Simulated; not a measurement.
Spin states of [BO]+, started from a rough xTB geometry. Each multiplicity (1, 3) was relaxed separately from this start (or a copy with other small noise):

```xyz
2

B      0.0241    -0.0325    -0.5777
O     -0.0241     0.0325     0.5777
```

Charge 1. Energies are electronic, without zero-point terms. Only these multiplicities were tried. The multiplicity alone is fixed; the spatial state is the one that the search reached.

Results with frozen-core CCSD(T)/6-31G (restricted for the singlet, unrestricted otherwise):

| state | ΔE (kcal/mol) | <S²> of the reference | point group | bonding | Hessian |
|---|---|---|---|---|---|
| singlet | 0.0 | 0.00 | C∞v | same bonds | minimum |
| triplet | 9.1 | 2.00 | C∞v | same bonds | minimum |

- singlet: Bond lengths (Å): B1–O2 1.256.
- triplet: Bonds (Å): B1–O2 1.371.

singlet: The log notes that the restricted HF determinant, a minimum among restricted ones, is lowered by spin polarisation, as is common in HF with low-lying triplets, stretched bonds or diradicals.
singlet: The T1 diagnostic is 0.063, a warning sign for a single-reference method.
